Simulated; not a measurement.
Results of a calculation; reference values are marked as such.
Q: The plutonium ion Pu9+ is in [Hg] 6p5. Level of theory: scalar-relativistic Kohn-Sham, BLYP, spin-polarised, spherical densities, finite nucleus; Fermi nuclear charge, rms radius of each element as measured or else 0.836 A^(1/3) + 0.57 fm (a radial shooting solver on a logarithmic mesh with Libxc functionals). Open shells are filled with parallel spins first. One electron is removed from 6s, 5p, 6p, 5d in turn, with full relaxation. Which removal costs least, and what does each cost?

A: 6p 142.58 eV; 6s 178.53 eV; 5d 255.53 eV; 5p 376.46 eV. The 6p electron leaves first.

Run times: 5 timed runs behind this needed 0.3 to 0.33 s of wall time each (median 0.3 s), on one thread (processor not recorded).
